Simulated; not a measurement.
Ru(C5H4Me)(CO)2(SiH3) (C8H10O2RuSi). Charge 0, multiplicity 1. Geometry PBE0-D4/def2-SVP, basis def2-TZVP.

```xyz
22

Ru    0.673   -0.110    0.105
C    -1.565   -0.342    0.486
C    -2.317   -1.620    0.656
C    -1.005    0.457    1.519
C    -0.453    1.645    0.932
C    -0.688    1.588   -0.469
C    -1.347    0.357   -0.754
H    -2.178   -2.287   -0.207
H    -3.396   -1.416    0.753
H    -1.994   -2.157    1.558
H    -1.010    0.213    2.580
H     0.029    2.462    1.467
H    -0.416    2.352   -1.197
H    -1.677    0.022   -1.737
C     1.067   -1.770   -0.624
O     1.270   -2.802   -1.086
C     2.133   -0.208    1.247
O     3.016   -0.250    1.981
Si    2.200    0.790   -1.505
H     2.571    2.213   -1.186
H     1.591    0.820   -2.879
H     3.495    0.044   -1.641
```

```tsv
run	HOMO (eV)	LUMO (eV)
A	-5.90	-1.63
B	-6.28	-1.26
C	-6.71	-0.81
D	-7.52	0.31
E	-5.73	-1.81
```

In the def2 sets Ru takes a core potential; there is no spin–orbit coupling.

Problem. The runs used BHLYP, PBE, PBE0, r2SCAN, r2SCANh. Estimate which is which.

Solution. A r2SCAN (0 % exact exchange); B r2SCANh (10 % exact exchange); C PBE0 (25 % exact exchange); D BHLYP (50 % exact exchange); E PBE (0 % exact exchange). Exact exchange lowers occupied and raises empty levels; among semilocal functionals meta-GGAs tend to open the gap a little, and such runs are hard to tell apart. The gap grows from 3.92 eV (PBE) to 7.83 eV (BHLYP).

Time and hardware: 5 timed runs behind this (inputs of 22 atoms) needed 10 to 36 s of wall time each (median 22 s), on 4 threads of Arm Neoverse V2. For example: PBE0-D4/def2-TZVP single point, 22 s. Launch command: `dft run in.yaml --threads 4 --pin off --events-out ev --progress --plain --max-ram 6963MiB`. The hosts were shared, and the program was a development build.
